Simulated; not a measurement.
Reactions of CH3F2InO, SMILES `[OH][In]([F])[CH2]F`.

Program: an electronic-structure code. Geometries: PBE0-D4/def2-TZVP. ΔE: electronic, gas phase. CCSD(T)/CBS is the MP2 limit (def2-TZVPP, def2-QZVPP) plus CCSD(T) − MP2 in def2-TZVPP, frozen cores. This one scheme is used for every species. Open shells (•) are unrestricted, without spin–orbit coupling. def2 core potentials past Kr. For I, In outer-core shells are correlated without core-valence functions, which leaves a few kJ/mol of doubt a bond. Each species was taken in one conformer, which may not be the lowest.

(1) Order these by ΔE at CCSD(T)/CBS, lowest first. (Estimate.)
A. `[OH][In]([F])[CH2]F` → `O[CH2][In]([F])[F]`
B. `[OH][In]([F])[CH2]F` + H–F → `[OH][In]([F])[F]` + fluoromethane
C. `[OH][In]([F])[CH2]F` → `[CH]F` + `[OH][InH][F]`
D. `[OH][In]([F])[CH2]F` + `[F][InH][I]` → `[OH][In]([F])[F]` + `F[CH2][InH][I]`
E. `[OH][In]([F])[CH2]F` → `[CH2]` (triplet) + `[OH][In]([F])[F]`
F. `[OH][In]([F])[CH2]F` + H₂ → `F[CH2][InH][F]` + H₂O
G. `[OH][In]([F])[CH2]F` → `[CH2]F`• + `[OH][In][F]`•
H. `[OH][In]([F])[CH2]F` + `BNC` → `BN(C)CF` + `[OH][InH][F]`

Largest T1 diagnostic: 0.021, for `[OH][In][F]`•.

Results:

(1) B (-16.7 kcal/mol), A (-8.7 kcal/mol), H (-1.6 kcal/mol), F (+1.5 kcal/mol), D (+6.0 kcal/mol), G (+59.0 kcal/mol), E (+73.6 kcal/mol), C (+86.8 kcal/mol).

Wall times of runs on species here (2 to 12 atoms): PBE0-D4/def2-TZVPP single point (17 runs), 0.05 to 4.1 s each on 2 to 4 threads; PBE0-D4/def2-TZVP vibrational analysis (14 runs), 0.15 s to 2.6 min each on 2 to 4 threads, plus one NVIDIA H100 GPU for one of the runs. They ran on various AMD EPYC, Arm Neoverse and Intel Xeon processors (where recorded). Some hosts and some GPUs were shared, and the program was a development build.
